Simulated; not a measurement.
All-electron atom: the nobelium ion No69+ in [Ar] 3d10 4s2 4p3. Method: scalar-relativistic Kohn-Sham, PBE, spin-polarised, spherical densities, finite nucleus; open shells are filled with parallel spins first (spin-orbit coupling, left out, can overturn this in heavy ions); Fermi nuclear charge, rms radius 5.9 fm (estimated from 0.836 A^(1/3) + 0.57 fm); computed with a radial shooting solver on a logarithmic mesh with Libxc functionals.

Normalised radial functions P(r) = r R(r), r in bohr:

r,4s down,4p down
0.000891,0.4330,0.0166
0.0009966,0.4603,0.0198
0.001124,0.4904,0.0239
0.001267,0.5211,0.0287
0.001417,0.5501,0.0342
0.001598,0.5810,0.0411
0.001802,0.6114,0.0495
0.002031,0.6406,0.0595
0.002272,0.6661,0.0706
0.002562,0.6907,0.0847
0.002888,0.7114,0.1015
0.00323,0.7261,0.1200
0.003642,0.7354,0.1433
0.004107,0.7365,0.1708
0.00463,0.7275,0.2031
0.005179,0.7082,0.2380
0.005839,0.6738,0.2813
0.006584,0.6232,0.3310
0.007364,0.5596,0.3837
0.008303,0.4721,0.4471
0.009362,0.3634,0.5176
0.01056,0.2332,0.5947
0.01181,0.0928,0.6715
0.01331,-0.0756,0.7570
0.01501,-0.2584,0.8429
0.01679,-0.4361,0.9195
0.01893,-0.6249,0.9921
0.02134,-0.8001,1.0476
0.02406,-0.9461,1.0768
0.02691,-1.0406,1.0711
0.03035,-1.0795,1.0194
0.03421,-1.0366,0.9103
0.03827,-0.9104,0.7493
0.04315,-0.6768,0.5097
0.04865,-0.3457,0.2038
0.05485,0.0637,-0.1557
0.06135,0.4840,-0.5175
0.06917,0.9247,-0.8980
0.07799,1.2897,-1.2231
0.08724,1.4984,-1.4271
0.09836,1.5193,-1.4870
0.1109,1.2900,-1.3412
0.125,0.8077,-0.9725
0.1399,0.1704,-0.4447
0.1577,-0.6221,0.2585
0.1778,-1.3994,1.0052
0.1989,-1.9878,1.6330
0.2242,-2.3645,2.1198
0.2528,-2.4266,2.3348
0.285,-2.1966,2.2580
0.3188,-1.7979,1.9665
0.3595,-1.2920,1.5144
0.4053,-0.8188,1.0332
0.4533,-0.4735,0.6434
0.5111,-0.2283,0.3381
0.5763,-0.0936,0.1523
0.6498,-0.0321,0.0579
0.7268,-0.0099,0.0198
0.8195,-0.0022,0.0051

4s down: eigenvalue -5815.8 eV, 3 radial nodes at r = 0.0126, 0.0539, 0.144 bohr, <r> = 0.246 bohr, 90 % of the charge inside 0.348 bohr. 4p down (empty): eigenvalue -5204.3 eV, 2 radial nodes at r = 0.0522, 0.151 bohr, <r> = 0.261 bohr, 90 % of the charge inside 0.372 bohr.

Run time: the run behind this took 0.15 s on one thread (processor not recorded).
